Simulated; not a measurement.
Question: Isoelectronic series with 59 electrons, each ion in its NIST ground configuration. All-electron calculation, scalar-relativistic Kohn-Sham, PBEsol, spin-unpolarised, spherical densities, point nucleus. Program: a radial shooting solver on a logarithmic mesh with Libxc functionals. Total energies (hartree) and orbital eigenvalues (eV):

| ion | configuration | E (hartree) | 4f | 4d | 4p | 4s |
|---|---|---|---|---|---|---|
| Th31+ | [Kr] 4d10 4f13 | -25990.2624 | -1188.743 | -1525.657 | -1843.667 | -2153.326 |
| Pa32+ | [Kr] 4d10 4f13 | -26712.1763 | -1257.650 | -1602.972 | -1930.977 | -2255.465 |
| Np34+ | [Kr] 4d10 4f13 | -28194.9707 | -1400.716 | -1763.056 | -2111.788 | -2468.161 |
| Pu35+ | [Kr] 4d10 4f13 | -28956.2812 | -1474.868 | -1845.825 | -2205.302 | -2578.814 |
| Am36+ | [Kr] 4d10 4f13 | -29731.1729 | -1550.762 | -1930.412 | -2300.899 | -2692.406 |
| Cm37+ | [Kr] 4d10 4f13 | -30519.8910 | -1628.397 | -2016.817 | -2398.587 | -2808.993 |
| Bk38+ | [Kr] 4d10 4f13 | -31322.6942 | -1707.770 | -2105.042 | -2498.374 | -2928.636 |
| Cf39+ | [Kr] 4d10 4f13 | -32139.8564 | -1788.878 | -2195.088 | -2600.270 | -3051.398 |
| Es40+ | [Kr] 4d10 4f13 | -32971.6673 | -1871.721 | -2286.955 | -2704.284 | -3177.346 |
| Fm41+ | [Kr] 4d10 4f13 | -33818.4347 | -1956.296 | -2380.645 | -2810.425 | -3306.555 |
| Md42+ | [Kr] 4d10 4f13 | -34680.4853 | -2042.602 | -2476.159 | -2918.705 | -3439.099 |
| No43+ | [Kr] 4d10 4f13 | -35558.1668 | -2130.638 | -2573.500 | -3029.134 | -3575.063 |
| Lr44+ | [Kr] 4d10 4f13 | -36451.8500 | -2220.403 | -2672.668 | -3141.722 | -3714.535 |

Estimate the row of U33+ ([Kr] 4d10 4f13).

Answer: E (hartree) -27447.0092; 4f -1328.309; 4d -1682.105; 4p -2020.349; 4s -2360.395.

Time and hardware: 14 timed runs behind this needed 0.12 to 0.17 s of wall time each (median 0.13 s), on one thread (processor not recorded).
